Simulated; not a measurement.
All-electron atom: Md I in [Rn] 5f13 7s2.

All-electron calculation, non-relativistic Kohn-Sham, LB94 model potential, spin-polarised, spherical densities, point nucleus; open shells are filled with parallel spins first (spin-orbit coupling, left out, can overturn this in heavy ions); relativity is left out, which matters for an element this heavy. Program: a radial shooting solver on a logarithmic mesh with Libxc functionals.

Energy parts (eV):
kinetic: 873107.89
electron-nucleus: -2071456.04
Hartree: 340459.48
(The LB94 potential has no energy functional, so no total or exchange-correlation energy is given.)

Orbitals (lengths in bohr, moments of r in powers of bohr; r(max) is where P^2 peaks):
\begin{tabular}{lrrr}
orbital & occ. & eigenvalue (eV) & r(max) \\ \hline
1s up & 1 & -122200.1 & 0.009937 \\
1s down & 1 & -122200.1 & 0.009937 \\
2s up & 1 & -21613.17 & 0.05360 \\
2s down & 1 & -21613.18 & 0.05360 \\
2p up & 3 & -20986.99 & 0.04142 \\
2p down & 3 & -20986.99 & 0.04142 \\
3s up & 1 & -5619.114 & 0.1440 \\
3s down & 1 & -5619.014 & 0.1440 \\
3p up & 3 & -5303.744 & 0.1346 \\
3p down & 3 & -5303.660 & 0.1346 \\
3d up & 5 & -4712.035 & 0.1044 \\
3d down & 5 & -4711.990 & 0.1044 \\
4s up & 1 & -1488.841 & 0.3107 \\
4s down & 1 & -1488.806 & 0.3107 \\
4p up & 3 & -1337.639 & 0.3066 \\
4p down & 3 & -1337.598 & 0.3066 \\
4d up & 5 & -1053.872 & 0.2928 \\
4d down & 5 & -1053.810 & 0.2929 \\
4f up & 7 & -656.6495 & 0.2432 \\
4f down & 7 & -656.5461 & 0.2433 \\
5s up & 1 & -323.6837 & 0.6224 \\
5s down & 1 & -323.4270 & 0.6223 \\
5p up & 3 & -261.8698 & 0.6369 \\
5p down & 3 & -261.5919 & 0.6368 \\
5d up & 5 & -151.8563 & 0.6717 \\
5d down & 5 & -151.5331 & 0.6715 \\
5f up & 7 & -21.4317 & 0.7769 \\
5f down & 6 & -21.0336 & 0.7763 \\
6s up & 1 & -45.8050 & 1.341 \\
6s down & 1 & -45.4021 & 1.342 \\
6p up & 3 & -29.0098 & 1.475 \\
6p down & 3 & -28.6658 & 1.477 \\
7s up & 1 & -6.0949 & 3.540 \\
7s down & 1 & -6.0510 & 3.555 \\
\end{tabular}

The highest occupied level is 7s down at -6.051 eV. The electron density at the nucleus is 7.462e+05 e/bohr^3. For comparison, the ionisation energy in NIST's Atomic Spectra Database is 6.6 eV (semi-empirical). In exact Kohn-Sham theory the highest level is minus the ionisation energy, but local and semilocal functionals leave it too shallow, through self-interaction and a potential that decays too fast; potentials with the right tail come closer. The density falls to 0.001 e/bohr^3 at r = 5.21 bohr. Spin moment in Bohr magnetons: 1.

Time and hardware: the run behind this took 5.8 s on one thread (processor not recorded).
